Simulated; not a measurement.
A set of 12 reactions (redistribution), with CCSD(T)/CBS values in kJ/mol:

| reaction | ΔE |
| --- | --- |
| `F[BH][GaH][F]` + `CC(=O)O[SiH3]` → `CC(=O)OBF` + `[F][GaH][SiH3]` | -79.1 |
| `NBC1N[SiH2]1` + `N=C[SiH3]` → `N=CBN` + `[SiH3]C1N[SiH2]1` | -6.8 |
| `OCN[SiH2]O` + `CBC([SiH3])Cl` → `O[SiH2]C([SiH3])Cl` + `CBNCO` | -66.5 |
| `O[SiH](Cl)[Si](O)(O)O` + `N[SiH](F)Cl` → `N[Si](O)(O)O` + `O[Si@H](Cl)[Si@H](F)Cl` | 4.0 |
| `C[SiH](Cl)[SnH3]` + `[CH3][Ga]([CH3])[C]#N` → `C[SiH](C)[SnH3]` + `[CH3][Ga]([Cl])[C]#N` | -23.9 |
| `C[Se]BCF` + `[GeH3][SnH3]` → `FC[BH][SnH3]` + `C[Se][GeH3]` | 84.6 |
| `BN1[SiH2]C1F` + `[CH3][GeH2][F]` → `[BH2][GeH2][F]` + `CN1[SiH2]C1F` | 207.6 |
| `B[SiH2]CCl` + `[SiH3]C[O][SbH2]` → `ClC[SiH2][SbH2]` + `BOC[SiH3]` | -215.7 |
| `[SiH3]C[SiH2]Br` + `C[O][Mg][OH]` → `CO[SiH2]C[SiH3]` + `[OH][Mg][Br]` | -86.9 |
| `CN[SiH](N)S` + `F[Si](F)(F)F` → `CN[SiH](N)F` + `F[Si](F)(F)S` | -0.8 |
| `C[CH2][Al]([OH])[OH]` + `[CH3][AlH][BH]S` → `[OH][Al]([OH])[SH]` + `CC[BH][AlH][CH3]` | -4.1 |
| `B[SiH](F)[SeH]` + `CO[SiH](F)OC` → `CO[SiH](F)[SeH]` + `B[SiH](F)OC` | 32.0 |

Program: an electronic-structure code. Geometries: PBE0-D4/def2-TZVP. ΔE: electronic, gas phase. CBS: MP2 limit from def2 TZ/QZ plus the TZ coupled-cluster correction, frozen cores. This one scheme is used for every species. DFT in def2-TZVPP. B3LYP here is the variant with VWN-RPA as its local correlation; programs differ in this. def2 core potentials past Kr. For Br, Ga, Ge, Mg, Sb, Se, Sn outer-core shells are correlated without core-valence functions, which leaves a few kJ/mol of doubt a bond. Scalar relativity is left out up to krypton. One conformer a species, not always the lowest. Close contacts that the SMILES don't draw, and that count in the energies: Cl···B 2.22 Å in `B[SiH2]CCl`; Se···B 2.25 Å in `B[SiH](F)[SeH]`.

(1) Give the mean, mean absolute and largest difference (level minus CCSD(T)/CBS, kJ/mol) for: B3LYP-D4, ωB97X-V, B2PLYP, r2SCAN, PBE0, HF/def2-TZVPP, MP2/def2-TZVPP, SCS-MP2/def2-TZVPP, CCSD/def2-TZVPP, CCSD(T)/def2-TZVPP, MP2/def2-QZVPP, SCS-MP2/def2-QZVPP, HF/CBS(def2), CCSD/CBS(def2). (An estimate is asked.)

The largest T1 diagnostic in the set is 0.015, for `F[BH][GaH][F]` (customary mark 0.02).

CCSD(T)/CBS is a level of theory with its own doubt, and the functionals carry their triple-zeta basis error, so these figures describe this set and don't rank the functionals.

## Answers

(1) The program gave:
```tsv
level	mean	mean absolute	largest
B3LYP-D4	-1.4	2.7	-5.8
ωB97X-V	-1.9	3.2	-6.8
B2PLYP	-1.1	2.4	-6.1
r2SCAN	0.8	4.4	18.5
PBE0	-0.5	4.7	16.6
HF/def2-TZVPP	-13.1	13.9	-50.8
MP2/def2-TZVPP	1.4	3.1	9.1
SCS-MP2/def2-TZVPP	-0.7	2.6	-4.6
CCSD/def2-TZVPP	-2.8	3.0	-8.2
CCSD(T)/def2-TZVPP	-0.8	2.0	-5.5
MP2/def2-QZVPP	2.0	2.7	8.2
SCS-MP2/def2-QZVPP	-0.2	2.3	-5.7
HF/CBS(def2)	-12.6	13.5	-51.8
CCSD/CBS(def2)	-2.0	2.3	-8.7
```

Wall times of runs on species here (4 to 15 atoms): PBE0-D4/def2-TZVPP single point (48 runs), 0.9 to 7 s each on 2 to 4 threads, plus one NVIDIA H100 GPU for 4 of the runs; B3LYP-D4/def2-TZVPP single point (48 runs), 1.3 to 16 s each on 2 to 4 threads, plus one NVIDIA H100 GPU for 4 of the runs; CCSD(T)/def2-QZVPP single point (2 runs), 6.5 to 7.5 s each on one NVIDIA H100 GPU, with 2 threads; MP2/def2-QZVPP single point (46 runs), 3.3 to 42 s each on 2 to 4 threads, plus one NVIDIA H100 GPU for 5 of the runs; PBE0-D4/def2-TZVP vibrational analysis (28 runs), 24 s to 3.2 min each on 2 to 4 threads, plus one NVIDIA H100 GPU for one of the runs; CCSD(T)/def2-TZVPP single point (48 runs), 2.1 s to 19 min each on 2 to 4 threads, plus one NVIDIA H100 GPU for 7 of the runs. They ran on various AMD EPYC, Arm Neoverse and Intel Xeon processors (where recorded). Some hosts and some GPUs were shared, and the program was a development build.
